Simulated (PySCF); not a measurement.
Run record: geometry optimisation, InEt2(CCH) (`C#[C][In]([CH2]C)[CH2]C`).

Method: PBE0-D3(BJ)/def2-SVP geometry optimisation, gas phase, def2 core potentials past Kr (PySCF 2.14.0). Start geometry: GFN2-xTB. A driver script takes a list of jobs; this job's settings line and coordinates (Å) are shown.

Input:
```
{"job": {"xc": "PBE0", "basis": "def2-SVP", "d3": "d3bj", "grid": 1, "maxiter": 30, "shake": 0.03, "kind": "geom"}, "charge": 0, "multiplicity": 1}
In     0.162880    -0.006090    -0.096980
C      2.234520    -0.146330     0.596070
C      2.361350    -1.375530     1.447530
H      2.609430     0.784380     1.140890
H      2.893630    -0.210690    -0.306010
H      3.456950    -1.493270     1.747150
H      1.860810    -1.290100     2.388800
H      2.137270    -2.246070     0.926020
C     -1.006520     2.044840    -0.402040
C     -2.366050     1.791410    -1.076050
H     -0.394730     2.654210    -1.060790
H     -1.092670     2.526790     0.529110
H     -2.975590     2.773620    -1.270790
H     -2.297160     1.334210    -2.062290
H     -2.988410     1.113290    -0.485880
C     -0.988250    -1.739490    -0.438440
C     -1.557800    -2.787650    -0.674250
H     -2.105960    -3.710610    -0.824330
```

Output:
```
step   0  E = -424.82260170  max force = 0.063601
step   1  E = -424.84285899  max force = 0.017188
step   2  E = -424.84446773  max force = 0.003956
step   3  E = -424.84471688  max force = 0.002066
step   4  E = -424.84477169  max force = 0.001191
step   5  E = -424.84481567  max force = 0.000706
step   6  E = -424.84484352  max force = 0.000643
step   7  E = -424.84485980  max force = 0.000400
step   8  E = -424.84487312  max force = 0.000439
optimisation converged
```

Energies in Eh; «max force» is the largest Cartesian gradient component in Eh/bohr.

Question: Give the first gradient maximum in eV/Å.

Answer: With 1 Eh/bohr = 51.422 eV/Å, 3.270 eV/Å.

Question: How much energy does the optimisation release, in kcal/mol?

Answer: E(step 0) − E(last step) = 0.022271 Eh, which is 14.0 kcal/mol.

Main results: final energy -424.84487 Eh after 8 steps; dipole 1.29 D.

Question: Give the final coordinates.

Answer: 0.112 Å rms from the input after alignment:
```
atom  x, y, z in Å
In1    0.1684    0.1992   -0.0611
C2     2.2002   -0.1289    0.6305
C3     2.3677   -1.4112    1.4368
H4     2.5378    0.7554    1.1938
H5     2.8193   -0.1600   -0.2835
H6     3.4237   -1.5946    1.7005
H7     1.8035   -1.3806    2.3828
H8     2.0100   -2.2932    0.8821
C9    -0.9818    1.9942   -0.4700
C10   -2.3416    1.7277   -1.1016
H11   -0.3614    2.6488   -1.1046
H12   -1.0843    2.5242    0.4930
H13   -2.9079    2.6608   -1.2658
H14   -2.2506    1.2279   -2.0789
H15   -2.9661    1.0727   -0.4742
C16   -0.9030   -1.6152   -0.4074
C17   -1.5236   -2.6491   -0.6088
H18   -2.0666   -3.5611   -0.7859
```

The run took 2.2 min on one thread of an Arm Neoverse V1, on a shared host, and the process peaked at 0.64 GiB of memory.
Labels such as C1 count atoms from 1, the log's own numbers from 0.
